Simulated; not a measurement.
Reactions of CH3ClGeO, SMILES `[Cl][GeH]1[CH2][O]1`.

Computed with an electronic-structure code on PBE0-D4/def2-TZVP structures; ΔE is electronic, products minus reactants. CCSD(T)/CBS is the MP2 limit (def2-TZVPP, def2-QZVPP) plus CCSD(T) − MP2 in def2-TZVPP, frozen cores. For Ga, Ge outer-core shells are correlated without core-valence functions, which leaves a few kJ/mol of doubt a bond. Scalar relativity is left out up to krypton. One conformer a species, not always the lowest. Close contacts that the SMILES don't draw, and that count in the energies: Ga···Cl 2.78 Å in `Cl[SiH2][CH2][GaH2]`.

Q: Order these by ΔE at CCSD(T)/CBS, lowest first. (Estimate.)
A. `[Cl][GeH]1[CH2][O]1` + `C=N[SiH2][SiH2]O` → `C=[N][GeH]1[CH2][O]1` + `O[SiH2][SiH2]Cl`
B. `[Cl][GeH]1[CH2][O]1` + `[OH][GeH2][SiH3]` → `[OH][GeH]1[CH2][O]1` + `[SiH3][GeH2][Cl]`
C. `[Cl][GeH]1[CH2][O]1` + `[SiH3][SiH2][CH2][GaH2]` → `[SiH3][GeH]1[CH2][O]1` + `Cl[SiH2][CH2][GaH2]`

A: C (-71.2 kJ/mol), B (-11.8 kJ/mol), A (+0.3 kJ/mol).

Largest T1 diagnostic: 0.015, for `C=[N][GeH]1[CH2][O]1`.

Wall-clock times of runs on species here: CCSD(T)/def2-TZVPP single point (10 runs), 34 s to 5.2 min each. They ran on 2 to 4 threads of various AMD EPYC, Arm Neoverse and Intel Xeon processors (where recorded). Some shared hosts; development build.
